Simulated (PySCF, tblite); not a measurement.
Isomers of C6H7F, one GFN2-xTB conformer each. Single-point energies are computed at PBE0/pcSseg-1 (PySCF, gas phase, no added dispersion term), electronic only.

```json
{"SMILES": "C=C(C)[C@@H]1C=C1F", "GFN2-xTB relative energy (kcal/mol)": "51.0"}
{"SMILES": "C=CC1=C(CF)C1", "GFN2-xTB relative energy (kcal/mol)": "44.7"}
{"SMILES": "C#C/C(F)=C\\CC", "GFN2-xTB relative energy (kcal/mol)": "30.3"}
{"SMILES": "C=CCC1=C(F)C1", "GFN2-xTB relative energy (kcal/mol)": "53.7"}
{"SMILES": "C=C/C=C/C(=C)F", "GFN2-xTB relative energy (kcal/mol)": "20.8"}
{"SMILES": "CC1(F)C=CC=C1", "GFN2-xTB relative energy (kcal/mol)": "0.0"}
```

Conformers: `[CH2:1]=[C:2]([CH3:3])[C@@H:4]1[CH:5]=[C:6]1[F:7]` with C1–C2–C4–C5 18°; `[CH2:1]=[CH:2][C:3]1=[C:4]([CH2:5][F:6])[CH2:7]1` with C1–C2–C3–C4 180°, C3–C4–C5–F6 0°; `[CH:1]#[C:2]/[C:3]([F:4])=[CH:5]\[CH2:6][CH3:7]` with C3–C5–C6–C7 116°; `[CH2:1]=[CH:2][CH2:3][C:4]1=[C:5]([F:6])[CH2:7]1` with C1–C2–C3–C4 -116°, C2–C3–C4–C5 -86°; `[CH2:1]=[CH:2]/[CH:3]=[CH:4]/[C:5](=[CH2:6])[F:7]` with C1–C2–C3–C4 180°, C3–C4–C5–C6 180°.

What does PBE0/pcSseg-1 give for the same structures?

```csv
SMILES,PBE0/pcSseg-1 E (Eh),PBE0/pcSseg-1 (kcal/mol),GFN2-xTB (kcal/mol),point group
CC1(F)C=CC=C1,-332.23231,0.0,0.0,Cs
C=C/C=C/C(=C)F,-332.21765,9.2,20.8,Cs
C#C/C(F)=C\CC,-332.18091,32.3,30.3,C1
C=CC1=C(CF)C1,-332.16506,42.2,44.7,Cs
C=C(C)[C@@H]1C=C1F,-332.14944,52.0,51.0,C1
C=CCC1=C(F)C1,-332.14686,53.6,53.7,C1
```

Both levels put the same isomer lowest; measured from each level's own lowest isomer, the values differ by up to 11.6 kcal/mol (C=C/C=C/C(=C)F: 20.8 against 9.2). As drawn, the highest has a three-membered ring, which the lowest lacks. Neighbours under 2.5 kcal/mol apart (C=C(C)[C@@H]1C=C1F and C=CCC1=C(F)C1) can change places with a better method, another conformer or zero-point energy.

Which frontier levels, dipoles and rotational constants go with these structures?

```csv
SMILES,"HOMO (eV, PBE0/pcSseg-1)",LUMO (eV),dipole (D),"A, B, C (MHz)"
CC1(F)C=CC=C1,-6.67,-1.32,1.93,"4568, 2451, 2328"
C=C/C=C/C(=C)F,-6.49,-1.63,1.51,"8664, 1191, 1047"
C#C/C(F)=C\CC,-7.02,-0.87,2.12,"3807, 1750, 1288"
C=CC1=C(CF)C1,-6.54,-1.09,1.28,"5557, 1466, 1178"
C=C(C)[C@@H]1C=C1F,-6.95,0.21,1.07,"4951, 1644, 1598"
C=CCC1=C(F)C1,-6.93,0.00,1.44,"6238, 1304, 1215"
```

What happens when harmonic zero-point energies from GFN2-xTB frequencies are added?

```tsv
SMILES	ZPE (kcal/mol)	electronic (kcal/mol)	with ZPE (kcal/mol)
CC1(F)C=CC=C1	69.1	0.0	0.0
C=C/C=C/C(=C)F	67.5	9.2	7.5
C#C/C(F)=C\CC	67.7	32.3	30.9
C=CC1=C(CF)C1	67.6	42.2	40.7
C=C(C)[C@@H]1C=C1F	67.7	52.0	50.6
C=CCC1=C(F)C1	68.1	53.6	52.5
```

The zero-point energies span 1.6 kcal/mol. The order is unchanged.

Wall times with 14 atoms in the input: PBE0/pcSseg-1 NMR shielding in PySCF (6 runs), 19 to 41 s each. They ran on one thread of Arm Neoverse N1 or Arm Neoverse V1. The times give a sense of scale. The hosts were shared with other jobs.
